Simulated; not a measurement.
Born–Oppenheimer molecular dynamics of CH$_{3}$BFNOS (9 atoms, charge 0, multiplicity 1). It goes on from the last frame of an earlier run, with new velocities.

Theory: UHF/STO-3G.

* ensemble: NVT, Langevin thermostat
* time step: 0.5 fs
* steps asked: 400
* set temperature: 100 K
* friction: 0.02 /fs
* masses: H 10 u
* seed: 1855

Frames 0.5 fs apart, positions in Å, forces in eV/Å.

Velocities at 80.0 fs (Å/ps):

```
O -2.46 -2.44 -0.24
C -4.17 5.08 0.10
S 0.28 -1.95 3.27
N 0.06 1.99 -0.91
B 2.99 1.04 -8.04
F -1.28 4.62 -2.06
H -0.75 -1.48 5.21
H 7.23 -0.49 -2.06
H 1.04 1.42 5.79
```

```xyz
9
Properties=species:S:1:pos:R:3:forces:R:3 time_fs=80.0 energy_less_start_eV=-0.512 T=169
O 1.499 -0.610 0.585 0.88 -0.03 0.82
C 0.258 -0.213 0.022 -1.27 1.52 -0.43
S -0.515 -1.512 -0.956 -0.03 -0.50 -0.03
N -0.668 0.542 0.945 1.37 -2.49 0.40
B -0.244 1.268 -0.072 0.65 1.82 -0.95
F -0.300 2.485 -0.574 0.12 -1.12 0.19
H 2.192 -0.703 -0.137 -1.24 0.36 0.15
H -0.679 -0.746 -2.022 -0.11 0.03 -0.33
H -1.019 0.262 1.855 -0.37 0.41 0.18
9
Properties=species:S:1:pos:R:3:forces:R:3 time_fs=80.5 energy_less_start_eV=-0.520 T=164
O 1.498 -0.611 0.584 0.76 0.02 0.87
C 0.256 -0.211 0.022 -1.12 1.33 -0.41
S -0.515 -1.513 -0.955 -0.04 -0.42 -0.11
N -0.668 0.543 0.945 1.34 -2.37 0.40
B -0.242 1.269 -0.076 0.54 1.81 -0.76
F -0.300 2.487 -0.575 0.14 -1.14 0.18
H 2.191 -0.703 -0.135 -1.19 0.35 0.07
H -0.675 -0.746 -2.023 -0.11 -0.04 -0.27
H -1.018 0.263 1.858 -0.31 0.45 0.03
9
Properties=species:S:1:pos:R:3:forces:R:3 time_fs=81.0 energy_less_start_eV=-0.529 T=168
O 1.497 -0.612 0.584 0.62 0.08 0.92
C 0.254 -0.208 0.022 -0.96 1.14 -0.39
S -0.514 -1.514 -0.953 -0.06 -0.33 -0.20
N -0.668 0.543 0.945 1.32 -2.22 0.37
B -0.241 1.270 -0.081 0.41 1.75 -0.53
F -0.300 2.489 -0.576 0.15 -1.13 0.16
H 2.190 -0.704 -0.132 -1.13 0.35 -0.02
H -0.672 -0.746 -2.025 -0.11 -0.11 -0.20
H -1.018 0.264 1.861 -0.24 0.48 -0.11
9
Properties=species:S:1:pos:R:3:forces:R:3 time_fs=81.5 energy_less_start_eV=-0.538 T=173
O 1.496 -0.613 0.584 0.46 0.14 0.98
C 0.251 -0.205 0.022 -0.77 0.94 -0.36
S -0.514 -1.515 -0.952 -0.07 -0.25 -0.29
N -0.667 0.543 0.944 1.29 -2.03 0.31
B -0.239 1.271 -0.085 0.27 1.64 -0.26
F -0.300 2.491 -0.577 0.16 -1.11 0.13
H 2.189 -0.705 -0.130 -1.06 0.34 -0.11
H -0.668 -0.746 -2.026 -0.10 -0.18 -0.13
H -1.018 0.265 1.863 -0.18 0.51 -0.25
9
Properties=species:S:1:pos:R:3:forces:R:3 time_fs=82.0 energy_less_start_eV=-0.548 T=173
O 1.495 -0.614 0.585 0.29 0.20 1.03
C 0.249 -0.203 0.021 -0.57 0.72 -0.33
S -0.513 -1.516 -0.951 -0.08 -0.18 -0.37
N -0.666 0.542 0.944 1.27 -1.79 0.21
B -0.236 1.273 -0.090 0.13 1.49 0.03
F -0.300 2.493 -0.578 0.17 -1.06 0.09
H 2.187 -0.705 -0.128 -0.98 0.32 -0.21
H -0.665 -0.746 -2.027 -0.10 -0.24 -0.08
H -1.018 0.267 1.866 -0.12 0.52 -0.36
9
Properties=species:S:1:pos:R:3:forces:R:3 time_fs=82.5 energy_less_start_eV=-0.555 T=190
O 1.494 -0.615 0.585 0.13 0.26 1.05
C 0.246 -0.200 0.021 -0.37 0.51 -0.29
S -0.513 -1.517 -0.950 -0.09 -0.11 -0.45
N -0.665 0.541 0.944 1.25 -1.52 0.06
B -0.234 1.275 -0.094 -0.02 1.30 0.36
F -0.300 2.494 -0.578 0.17 -0.98 0.04
H 2.186 -0.706 -0.126 -0.90 0.31 -0.29
H -0.661 -0.747 -2.028 -0.10 -0.29 -0.03
H -1.018 0.269 1.868 -0.07 0.52 -0.45
9
Properties=species:S:1:pos:R:3:forces:R:3 time_fs=83.0 energy_less_start_eV=-0.559 T=204
O 1.493 -0.616 0.585 -0.01 0.32 1.06
C 0.244 -0.197 0.020 -0.15 0.28 -0.25
S -0.512 -1.518 -0.948 -0.10 -0.05 -0.52
N -0.664 0.540 0.943 1.24 -1.23 -0.10
B -0.231 1.277 -0.099 -0.18 1.09 0.68
F -0.300 2.495 -0.579 0.18 -0.88 -0.01
H 2.184 -0.707 -0.124 -0.85 0.30 -0.35
H -0.658 -0.748 -2.030 -0.11 -0.34 0.01
H -1.018 0.271 1.869 -0.03 0.51 -0.52
9
Properties=species:S:1:pos:R:3:forces:R:3 time_fs=83.5 energy_less_start_eV=-0.562 T=202
O 1.492 -0.617 0.586 -0.14 0.38 1.05
C 0.241 -0.193 0.019 0.07 0.03 -0.22
S -0.511 -1.518 -0.947 -0.11 0.01 -0.58
N -0.662 0.538 0.943 1.21 -0.93 -0.26
B -0.228 1.279 -0.104 -0.33 0.88 1.01
F -0.300 2.496 -0.580 0.19 -0.77 -0.07
H 2.183 -0.707 -0.122 -0.80 0.29 -0.41
H -0.654 -0.749 -2.030 -0.11 -0.38 0.04
H -1.018 0.274 1.871 0.01 0.49 -0.57
9
Properties=species:S:1:pos:R:3:forces:R:3 time_fs=84.0 energy_less_start_eV=-0.561 T=199
O 1.492 -0.618 0.587 -0.28 0.44 1.05
C 0.239 -0.190 0.018 0.28 -0.22 -0.19
S -0.510 -1.520 -0.946 -0.11 0.07 -0.64
N -0.661 0.537 0.942 1.18 -0.62 -0.41
B -0.224 1.282 -0.108 -0.47 0.64 1.32
F -0.299 2.497 -0.581 0.20 -0.64 -0.13
H 2.181 -0.708 -0.120 -0.73 0.28 -0.47
H -0.651 -0.750 -2.032 -0.11 -0.42 0.08
H -1.018 0.277 1.871 0.05 0.47 -0.61
9
Properties=species:S:1:pos:R:3:forces:R:3 time_fs=84.5 energy_less_start_eV=-0.557 T=191
O 1.491 -0.618 0.588 -0.42 0.49 1.06
C 0.237 -0.187 0.017 0.49 -0.46 -0.17
S -0.509 -1.521 -0.945 -0.11 0.13 -0.69
N -0.659 0.535 0.941 1.14 -0.32 -0.54
B -0.221 1.284 -0.113 -0.60 0.41 1.61
F -0.299 2.497 -0.582 0.20 -0.51 -0.19
H 2.180 -0.708 -0.118 -0.67 0.27 -0.54
H -0.647 -0.752 -2.033 -0.11 -0.46 0.11
H -1.018 0.279 1.872 0.08 0.45 -0.65
9
Properties=species:S:1:pos:R:3:forces:R:3 time_fs=85.0 energy_less_start_eV=-0.551 T=171
O 1.490 -0.619 0.589 -0.54 0.54 1.05
C 0.235 -0.184 0.016 0.69 -0.69 -0.17
S -0.508 -1.522 -0.945 -0.11 0.19 -0.73
N -0.656 0.534 0.941 1.08 -0.03 -0.65
B -0.219 1.287 -0.117 -0.71 0.19 1.86
F -0.298 2.498 -0.582 0.20 -0.39 -0.25
H 2.178 -0.708 -0.116 -0.61 0.26 -0.59
H -0.644 -0.753 -2.034 -0.12 -0.49 0.13
H -1.017 0.282 1.872 0.11 0.41 -0.66
9
Properties=species:S:1:pos:R:3:forces:R:3 time_fs=85.5 energy_less_start_eV=-0.545 T=171
O 1.489 -0.620 0.590 -0.64 0.59 1.03
C 0.233 -0.181 0.015 0.88 -0.90 -0.17
S -0.508 -1.523 -0.944 -0.10 0.25 -0.76
N -0.654 0.532 0.940 1.01 0.25 -0.74
B -0.216 1.289 -0.120 -0.78 -0.03 2.08
F -0.298 2.499 -0.583 0.20 -0.26 -0.30
H 2.177 -0.708 -0.115 -0.57 0.25 -0.63
H -0.641 -0.755 -2.035 -0.12 -0.52 0.16
H -1.017 0.285 1.871 0.13 0.38 -0.66
```

Of the whole run (200 fs, mean temperature of the second half 134 K): The mean temperature of the second half is 34 % above the set value. A run of 0.2 ps of so small a system gives no equilibrium averages. Limits of this set-up: minimal basis.

The run took 19 min on 1 CPU thread of a shared host.
